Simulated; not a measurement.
# Two structures, one formula

The two ends of one reaction step of C2H4FI, singlet (PBE0-D4/def2-TZVP).

A:

I1  (-2.799, -0.266, 1.635)
C2  (0.613, -0.616, -0.438)
H3  (0.099, -1.094, -1.261)
H4  (1.030, -1.226, 0.352)
C5  (0.741, 0.698, -0.436)
F6  (1.369, 1.349, 0.542)
H7  (0.358, 1.371, -1.195)
H8  (-1.410, -0.215, 0.801)
(Å)

B:

```xyz
8
angstrom
I -1.4299 -1.2381 1.4686
C -0.0852 -0.7059 -0.1079
H -0.5669 -1.0180 -1.0330
H 0.8168 -1.2928 0.0537
C 0.2141 0.7635 -0.1424
F 0.8996 1.1540 0.9846
H 0.8506 0.9770 -1.0104
H -0.6990 1.3603 -0.2132
```

Basis: def2-TZVPP; cores frozen in the correlated methods. Filled d shells of the heavier atoms are correlated. Core potentials replace the inner electrons of the atoms past krypton. The def2 sets are not built for correlating such inner shells, so the correlated values are less sure here. B3LYP uses VWN-RPA correlation.

Which structure is lower at CCSD(T), and by how much? (To be estimated.)

By the calculation: B, by 83.2 kJ/mol (electronic energy, against the other). By their contacts, A is a complex of C₂H₃F (C=CF) + HI and B is C₂H₄FI (FCCI).

All methods give the same order:

```json
{"method": "SPW92", "E(B) − E(A) (kJ/mol)": "-95.1"}
{"method": "PBE-D4", "E(B) − E(A) (kJ/mol)": "-80.5"}
{"method": "BLYP-D4", "E(B) − E(A) (kJ/mol)": "-65.2"}
{"method": "r2SCAN-D4", "E(B) − E(A) (kJ/mol)": "-83.6"}
{"method": "B97M-V", "E(B) − E(A) (kJ/mol)": "-78.0"}
{"method": "PBE0-D4", "E(B) − E(A) (kJ/mol)": "-91.3"}
{"method": "B3LYP-D4", "E(B) − E(A) (kJ/mol)": "-75.1"}
{"method": "r2SCAN0-D4", "E(B) − E(A) (kJ/mol)": "-91.7"}
{"method": "BHLYP-D4", "E(B) − E(A) (kJ/mol)": "-86.5"}
{"method": "CAM-B3LYP-D4", "E(B) − E(A) (kJ/mol)": "-79.8"}
{"method": "wB97X-V", "E(B) − E(A) (kJ/mol)": "-92.2"}
{"method": "wB97M-V", "E(B) − E(A) (kJ/mol)": "-83.9"}
{"method": "B2PLYP", "E(B) − E(A) (kJ/mol)": "-78.4"}
{"method": "PBE-QIDH", "E(B) − E(A) (kJ/mol)": "-98.5"}
{"method": "RPA on PBE", "E(B) − E(A) (kJ/mol)": "-84.9"}
{"method": "HF", "E(B) − E(A) (kJ/mol)": "-74.2"}
{"method": "MP2", "E(B) − E(A) (kJ/mol)": "-93.4"}
{"method": "CCSD", "E(B) − E(A) (kJ/mol)": "-83.8"}
{"method": "CCSD(T)", "E(B) − E(A) (kJ/mol)": "-83.2"}
```

No T1 diagnostic of these runs exceeds 0.010.

For scale, one of the runs: CCSD(T)/def2-TZVPP, 199 basis functions (an equivalent command: `dft run in.yaml --threads 4`). The run took 73 s on 4 CPU threads (shared host), with 2.9 GiB of host memory at its peak.
